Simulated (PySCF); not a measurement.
# Bonding in `C#CP(CP)CC(F)(F)F`

Compound: C5H7F3P2.
SMILES with atom numbers: `[CH:1]#[C:2][P:3]([CH2:4][PH2:5])[CH2:6][C:7]([F:8])([F:9])[F:10]` (hydrogens: H11 on C1; H12, H13 on C4; H14, H15 on P5; H16, H17 on C6)

Cartesian coordinates in Å at the GFN2-xTB level; atoms count from 1:
```
atom  x, y, z in Å
C1     1.128    2.830    0.082
C2     0.742    1.723   -0.188
P3     0.286    0.111   -0.751
C4     0.995   -0.850    0.679
P5     2.857   -0.948    0.605
C6    -1.493    0.252   -0.145
C7    -2.242   -1.005   -0.493
F8    -1.871   -2.052    0.262
F9    -2.046   -1.372   -1.768
F10   -3.570   -0.880   -0.332
H11    1.438    3.795    0.360
H12    0.703   -0.409    1.639
H13    0.614   -1.875    0.644
H14    3.058    0.415    0.376
H15    2.917   -1.229   -0.762
H16   -1.554    0.423    0.932
H17   -1.969    1.083   -0.671
```

Bond orders from the PBE0/pcSseg-1 density (PySCF). Geometry: GFN2-xTB, one conformer, isolated molecule.

How far do the computed orders between heavy atoms stray from the drawn ones?

The largest departure is 0.392, at C1–C2 (drawn triple, 2.608). Drawn single, order below 0.88: C2–P3 (0.828). Drawn double or triple, more than 0.30 short of the drawn order: C1–C2 (2.608).

Set the Mayer orders of the bonds beside their lengths.

```json
{"bond": "C1–C2", "drawn as": "triple", "length (Å)": "1.202", "Mayer order": "2.608"}
{"bond": "C2–P3", "drawn as": "single", "length (Å)": "1.768", "Mayer order": "0.828"}
{"bond": "P3–C4", "drawn as": "single", "length (Å)": "1.863", "Mayer order": "0.952"}
{"bond": "C4–P5", "drawn as": "single", "length (Å)": "1.866", "Mayer order": "0.964"}
{"bond": "P3–C6", "drawn as": "single", "length (Å)": "1.884", "Mayer order": "0.915"}
{"bond": "C6–C7", "drawn as": "single", "length (Å)": "1.504", "Mayer order": "1.018"}
{"bond": "C7–F8", "drawn as": "single", "length (Å)": "1.343", "Mayer order": "0.991"}
{"bond": "C7–F9", "drawn as": "single", "length (Å)": "1.341", "Mayer order": "1.000"}
{"bond": "C7–F10", "drawn as": "single", "length (Å)": "1.344", "Mayer order": "1.003"}
{"bond": "C1–H11", "drawn as": "single", "length (Å)": "1.051", "Mayer order": "1.123"}
{"bond": "C4–H12", "drawn as": "single", "length (Å)": "1.095", "Mayer order": "0.920"}
{"bond": "C4–H13", "drawn as": "single", "length (Å)": "1.095", "Mayer order": "0.923"}
{"bond": "P5–H14", "drawn as": "single", "length (Å)": "1.397", "Mayer order": "0.943"}
{"bond": "P5–H15", "drawn as": "single", "length (Å)": "1.397", "Mayer order": "0.942"}
{"bond": "C6–H16", "drawn as": "single", "length (Å)": "1.093", "Mayer order": "0.915"}
{"bond": "C6–H17", "drawn as": "single", "length (Å)": "1.093", "Mayer order": "0.928"}
```

By pair of heavy elements: C–C: lowest C6–C7 (1.018, 1.504 Å), highest C1–C2 (2.608, 1.202 Å). C–P: lowest C2–P3 (0.828, 1.768 Å), highest C4–P5 (0.964, 1.866 Å); in 3 of the 6 pairs the longer bond (by over 0.003 Å) has the higher order (by 0.02 or more). C–F: all 3 within 0.02 of one another (0.991 to 1.003).

Sum the orders of all bonds at each heavy atom with more than one neighbour and set the sums beside the valence in the SMILES.

C1 3.731 (drawn 4), C2 3.436 (drawn 4), P3 2.695 (drawn 3), C4 3.759 (drawn 4), P5 2.849 (drawn 3), C6 3.776 (drawn 4), C7 4.012 (drawn 4). Orders between atoms that aren't bonded are not in these sums.

Mayer orders depend on the basis set.

The run behind these numbers computed NMR shieldings as well. The run took 35 s wall on an Arm Neoverse V2 with one thread, no GPU, on a shared host, and the process peaked at 0.97 GiB of memory.
